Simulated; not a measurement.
`F[SiH](F)[SiH3]` + `[SiH3]C#CS` → `[SiH3]C#CS[SiH3]` + `F[SiH2]F`  (cleavage of the Si–Si bond)

Calculated with an electronic-structure code (gas phase, PBE0-D4/def2-TZVP geometries, no zero-point term in ΔE). CCSD(T)/CBS is the MP2 limit (def2-TZVPP, def2-QZVPP) plus CCSD(T) − MP2 in def2-TZVPP, frozen cores. This one scheme is used for every species. Functionals use def2-TZVPP. One conformer a species, not always the lowest.

```tsv
level	ΔE (eV)
ωB97X-V	-0.69
MP2/def2-TZVPP	-0.89
```

Q: What does CCSD(T)/CBS give? (Best estimate.)

A: the program gave: -0.76 eV. The listed levels differ from it by 0.07, -0.13 eV.

Largest T1 diagnostic among the species: 0.013.

The D4 term adds −0.04 eV with B3LYP and −0.02 eV with PBE0; it sums over pairs of atoms, weighted by their polarisabilities, and B3LYP, whose exchange is more repulsive, gets the larger term. From PBE to PBE0 (25 % exact exchange), in def2-TZVPP and without D4, ΔE moves by −0.06 eV.

B3LYP here is the variant with VWN-RPA as its local correlation; programs differ in this.

CCSD(T)/CBS has its own doubt, a few kJ/mol and more with outer-core shells, so smaller differences from it don't rank the levels.

Wall times of runs on species here (5 to 11 atoms): PBE0-D4/def2-TZVPP single point (4 runs), 0.6 to 3.7 s each; PBE0-D4/def2-TZVP vibrational analysis (3 runs), 4.1 s to 1.9 min each. They ran on 2 to 4 threads of Arm Neoverse V2 (where recorded). Some hosts were shared with other jobs. The program was a development build.
